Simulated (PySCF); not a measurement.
**Telling isomers of C7H8F2 apart by NMR**

PySCF 2.14 calculation with PBE0/pcSseg-1 with gauge-including orbitals and geometry: GFN2-xTB; no solvent model, a single conformation, non-relativistic, equivalent nuclei averaged.

Scale: ¹H and ¹³C vs TMS (reference shieldings calculated alike). Splittings of carbon signals by F and P are missing where no couplings were computed. Where no couplings were computed, multiplicities follow the n + 1 count of equivalent neighbours, and m marks all less simple cases (inequivalent or close neighbours, rings, F or P nearby). Shifts are as computed. Against solution values, carbons near 30 ppm lie about +3 ppm off and those near 130 ppm about +5 ppm. Of 1211 compounds with measured shifts, 218 miss one by over three times the rms of a fit or turn the order of signals round; such compounds aren't used in these exercises.

(1) Tabulate the signals of `C/C(F)=C1/CC/C1=C/F`, `FC(F)[C@@]12[C@H]3C[C@@H]1[C@@H]2C3`, `C=C/C=C\C(=C)C(F)F`, `FC(F)C1=C[C@@H]2C[C@@H]2C1` and their relative energies.

(2) What is the quickest way to tell C=C/C=C\C(=C)C(F)F from FC(F)C1=C[C@@H]2C[C@@H]2C1?

(3) What is the quickest way to tell FC(F)[C@@]12[C@H]3C[C@@H]1[C@@H]2C3 from FC(F)C1=C[C@@H]2C[C@@H]2C1?

(4) What is the quickest way to tell C/C(F)=C1/CC/C1=C/F from C=C/C=C\C(=C)C(F)F?

## Answers

(1) 
```tsv
SMILES	carbon types	δC	δH	E rel. (kcal/mol)
C/C(F)=C1/CC/C1=C/F	3×C 1×CH 2×CH2 1×CH3	168.1, 151.1, 123.2, 118.4, 24.3, 22.1, 19.5	6.74 (m, 1H), 2.71 (m, 2H), 2.51 (m, 2H), 2.35 (m, 3H)	18.0
FC(F)[C@@]12[C@H]3C[C@@H]1[C@@H]2C3	1×C 4×CH 2×CH2	123.2, 46.9, 39.9, 36.2, 24.1	5.86 (m, 1H), 2.64 (m, 2H), 2.55 (m, 1H), 1.96 (m, 2H), 1.61 (m, 2H)	26.0
C=C/C=C\C(=C)C(F)F	1×C 4×CH 2×CH2	151.0, 140.9, 139.3, 134.9, 131.4, 130.3, 118.9	7.21 (m, 1H), 6.57 (m, 1H), 6.44 (m, 1H), 6.36 (m, 1H), 6.34 (m, 1H), 5.90 (m, 1H), 5.73 (m, 1H), 5.70 (m, 1H)	17.0
FC(F)C1=C[C@@H]2C[C@@H]2C1	1×C 4×CH 2×CH2	144.5, 143.7, 119.0, 38.8, 28.0, 20.3, 20.2	6.63 (m, 1H), 6.46 (m, 1H), 2.63 (m, 1H), 2.58 (m, 1H), 1.94 (m, 1H), 1.77 (m, 1H), 0.99 (m, 1H), -0.07 (m, 1H)	0.0
```

Energies are electronic energies at PBE0/pcSseg-1 on these geometries, without zero-point or thermal terms, each for the one conformer computed, which needn't be the lowest.

(2) Both give the same number of carbon signals, with the same numbers of each carbon type, so the positions decide. The first has a terminal =CH2 carbon at 131.4 ppm, the second an allylic sp3 CH2 at 38.8 ppm. Their most deshielded carbons lie at 151.0 and 144.5 ppm. In the proton spectra the most deshielded non-exchanging signals are 7.21 (m, 1H) and 6.63 (m, 1H).

(3) Count the carbon signals: 5 against 7. The first has a three-membered-ring carbon (C) at 46.9 ppm, the second a fully substituted alkene carbon (C) at 143.7 ppm. Their most deshielded carbons lie at 123.2 and 144.5 ppm. In the proton spectra the most deshielded non-exchanging signals are 5.86 (m, 1H) and 6.63 (m, 1H).

(4) Both give the same number of carbon signals, but DEPT or the intensities differ. The first has an allylic sp3 CH2 at 24.3 ppm, the second a terminal =CH2 carbon at 131.4 ppm. Their most deshielded carbons lie at 168.1 and 151.0 ppm. In the proton spectra the most deshielded non-exchanging signals are 6.74 (m, 1H) and 7.21 (m, 1H).

Cost: 4 timed runs behind this (PBE0/pcSseg-1 NMR shielding; inputs of 17 atoms) took 22 s to 1.9 min of wall time each, on one thread of various Arm Neoverse and Intel Xeon processors (where recorded). Some hosts were shared with other jobs, which can slow a run.
